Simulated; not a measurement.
Task: These are the eigenvalues of the occupied orbitals of an atom or ion with whole-number occupations (Ry). Method: scalar-relativistic Kohn-Sham, LB94 model potential, spin-polarised, spherical densities, finite nucleus; Fermi nuclear charge, rms radius of each element as measured or else 0.836 A^(1/3) + 0.57 fm; computed with a radial shooting solver on a logarithmic mesh with Libxc functionals.

orbital  eigenvalue
1s down   -11060.52
1s up     -11060.52
2s down   -2162.704
2s up     -2162.702
2p down   -1723.335
2p up     -1723.333
3s up     -569.3405
3s down   -569.3257
3p up     -450.2290
3p down   -450.2088
3d up     -362.9113
3d down   -362.8979
4s up     -158.8282
4s down   -158.7869
4p up     -120.2155
4p down   -120.1894
4d up     -86.98014
4d down   -86.95730
4f up     -53.80063
4f down   -53.76710
5s up     -42.39195
5s down   -42.36939
5p up     -29.79060
5p down   -29.73148
5d up     -18.24153
5d down   -18.14688
6s up     -11.56634
6s down   -11.41153
6p up      -8.27093
6p down    -8.14145
5f up      -7.56530
5f down    -7.43513

Which element is it, and in what charge state? The configuration may be excited. Open shells, if any, are filled with parallel spins first.

Result: Z = 102, nobelium, charge +6: No6+ in [Rn] 5f10. The list shows which subshells hold electrons but not how many an open one holds; the 1s level, -5530.3 hartree, gives Z - s = 105.2 by -(Z - s)^2/2, which with screening and relativity narrows Z to a few neighbours, and the depths of the outer levels then fix element, charge and occupations together.

Time and hardware: the calculation behind this took 0.36 s of wall time on one thread (processor not recorded).
